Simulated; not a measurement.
Question: Species: Ts-. Configuration: [Rn] 5f14 6d10 7s2 7p6. All-electron calculation, scalar-relativistic Kohn-Sham, PBE, spin-polarised, spherical densities, finite nucleus; Fermi nuclear charge, rms radius 6.13 fm (estimated from 0.836 A^(1/3) + 0.57 fm); hard spherical wall at 8 bohr. Program: a radial shooting solver on a logarithmic mesh with Libxc functionals. Some entries of the table are withheld. Estimate them.

| orbital | occ. | eigenvalue (Ry) | <r> (bohr) |
|---|---|---|---|
| 1s | 2 | -15968.98 | 0.008966 |
| 2s | 2 | -3327.021 | 0.03774 |
| 2p | 6 | -2411.799 | (1) |
| 3s | 2 | -901.8491 | 0.09922 |
| 3p | 6 | -659.2827 | 0.1105 |
| 3d | 10 | -525.8318 | 0.1026 |
| 4s | 2 | -263.9134 | (2) |
| 4p | 6 | -185.6073 | 0.2416 |
| 4d | 10 | (3) | 0.2499 |
| 4f | 14 | -89.74434 | 0.2361 |
| 5s | 2 | -71.83519 | 0.4142 |
| 5p | 6 | -45.46831 | 0.4853 |
| 5d | 10 | -26.68091 | 0.5439 |
| 6s | 2 | -14.58277 | 0.8215 |
| 5f | 14 | -9.73998 | 0.6251 |
| 6p | 6 | -7.01394 | 1.024 |
| 6d | 10 | -1.73083 | 1.351 |
| 7s | 2 | -1.25414 | 1.883 |
| 7p | 6 | 0.04575 | 3.010 |
| 7d | 0 | 0.58312 | 4.760 |
| 6f | 0 | 0.83941 | 5.010 |

Answer: 
(1) 2p <r> (bohr): 0.03921
(2) 4s <r> (bohr): 0.2115
(3) 4d eigenvalue (Ry): -134.9540

Timing: the calculation behind this took 0.35 s (wall time) on one thread of Arm Neoverse V2. The host was shared, so the time is rough.
